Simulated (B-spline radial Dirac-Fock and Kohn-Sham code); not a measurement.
## Binding energies of Bh⁶⁸⁺

System: Bh⁶⁸⁺, configuration [Kr] 4d3 (predicted ground configuration); nuclear rms radius 5.9733 fm (A = 270).

Model: ΔSCF Dirac-Fock with Breit, self-energy and vacuum polarisation, finite nucleus, configuration average. Program: a radial finite-basis atomic code. Correlation energy is missing from these numbers. Energies are counted from the vacuum level.

All terms are in eV, carry their sign (relaxation lowers the binding energy) and add up to the binding energy; ⟨r⟩ is the mean radius of the orbital in the initial state.

```
subshell  −ε (Koopmans)  relaxation    Gaunt  retardation      QED  binding energy  ⟨r⟩ (bohr)
       K       174540.4      -78.38  -922.60        90.44  -445.12        173184.7       0.011
      L1        38330.4      -30.65  -126.00        10.79   -82.23         38102.3       0.044
      L2        37306.8      -37.53  -205.14        15.88   -14.12         37065.9       0.035
      L3        28897.1      -28.04  -117.65        30.30   -12.18         28769.6       0.047
      M1        13223.4       -7.80   -29.40         2.88   -19.41         13169.7       0.114
      M2        12759.9       -9.15   -45.59         2.96    -3.95         12704.2       0.106
      M3        10671.3       -6.50   -26.18         6.99    -3.76         10641.9       0.127
      M4         9981.8       -8.83   -19.94         2.01     1.04          9956.1       0.109
      M5         9603.3       -7.88   -14.50         2.22     0.19          9583.3       0.114
      N1         6218.6       -1.19   -10.06         1.13    -6.42          6202.1       0.231
      N2         5994.9       -1.40   -14.95         1.09    -1.26          5978.4       0.226
      N3         5288.8       -0.98    -8.70         2.56    -1.30          5280.3       0.256
    N4,5         4909.5       -1.08    -5.32         0.95     0.13          4904.2       0.251
```

For the deepest level, K (1s), the Breit terms make up -0.481 % of the binding energy, QED -0.257 % and orbital relaxation -0.045 %.

Spin-orbit splittings: 2p 8296.4 eV, 3p 2062.3 eV, 3d 372.8 eV, 4p 698.1 eV.

Going to the tabulated ground configuration of the next ion removes an electron from N4,5 (4d), computed at 4904.2 eV. NIST lists 4980 ± 50 eV as the ionisation energy of this species (theoretical), +75.83 eV from the computed value. Where a p, d or f shell is open in either ion the computed value averages over both j values and all terms, while the table refers to the lowest levels; that difference holds spin-orbit splitting (largest in heavy or highly charged ions), term energies where several electrons share open shells, and correlation, and it can reach 10 % or more.
